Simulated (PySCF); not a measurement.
## Au(NCMe)(OMe) (CC#[N]->[Au][O]C, C3H6AuNO): shieldings with and without spin–orbit coupling

Geometry:
| atom | x (Å) | y (Å) | z (Å) |
| --- | --- | --- | --- |
| Au1 | 0.070 | -0.387 | -0.916 |
| N2 | 0.056 | -0.480 | 1.043 |
| C3 | 0.045 | -0.520 | 2.196 |
| C4 | 0.026 | -0.573 | 3.642 |
| H5 | -0.006 | -1.620 | 3.976 |
| H6 | -0.862 | -0.050 | 4.025 |
| H7 | 0.928 | -0.093 | 4.049 |
| O8 | 0.095 | -0.412 | -2.860 |
| C9 | -0.032 | 0.757 | -3.593 |
| H10 | -0.985 | 1.301 | -3.419 |
| H11 | -0.007 | 0.505 | -4.671 |
| H12 | 0.787 | 1.489 | -3.422 |

Calculated values (PySCF integrals, density fitting): GIAO shieldings, PBE0/pcSseg-1 (x2c-TZVPall-2c with s functions decontracted on Au), isolated molecule, Gaussian nuclear model, structure from PBE0-D3(BJ)/def2-SVP.

Equivalent atoms are averaged.

Isotropic shieldings, spin-free X2C:
```json
{"atoms": "Au1", "σ (ppm)": "6528"}
{"atoms": "O8", "σ (ppm)": "324.9"}
{"atoms": "N2", "σ (ppm)": "44.3"}
{"atoms": "C3", "σ (ppm)": "73.7"}
{"atoms": "C4", "σ (ppm)": "182.4"}
{"atoms": "C9", "σ (ppm)": "122.9"}
{"atoms": "H5/H6/H7", "σ (ppm)": "29.13"}
{"atoms": "H10/H11/H12", "σ (ppm)": "27.34"}
```

(1) What does spin–orbit coupling add to each value?

(2) How much does spin–orbit coupling lower the total energy, and what happens to the HOMO–LUMO gap?

Results:

(1) 
```csv
atoms,place against the nearest atom past Zn,spin change,"σ, full (ppm)"
Au1,itself,+5580,12108
O8,bonded,-6.4,318.5
N2,bonded,-1.3,43.0
C3,2 bonds away,-2.4,71.3
C4,3 bonds away,-0.6,181.8
C9,2 bonds away,-0.5,122.4
H5/H6/H7,4 bonds away,+0.37,29.50
H10/H11/H12,3 bonds away,+0.05,27.39
```

Spin change: spin–orbit X2C less spin-free X2C; at a heavy nucleus it also holds the spin-dependent field terms, which shield all compounds of the element alike (a few ppm at F already). Among H and C the largest spin change is at C3 (2 bonds away): deshielded by 2.4 ppm, so its chemical shift rises against a spin-free estimate.

(2) With screened-nuclear spin–orbit coupling the energy falls by 512.4 eV, nearly all of it in the cores of the heavy atoms; the gap goes from 5.05 to 4.98 eV.

Of two timed runs behind this (inputs of 12 atoms), the shorter took 81 s of wall time and the longer 5.6 min, on one thread of Arm Neoverse V2. The hosts were shared with other jobs, which can slow a run.
